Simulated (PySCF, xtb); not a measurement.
C₄H₄Cl₂, SMILES C1CC(Cl)=C1Cl.

GFN2-xTB (xtb) at its own geometry gives an orbital gap of 4.24 eV and a dipole moment of 2.33 D.

The structure is a stationary point at B3LYP-D3(BJ)/def2-SVP.

### Question
What does HF/def2-TZVP run with PySCF give? (Estimate from the structure and the level; the computed values follow.)

### Answer
gap 13.21 eV (levels -9.44 and 3.76 eV), dipole 2.30 D.
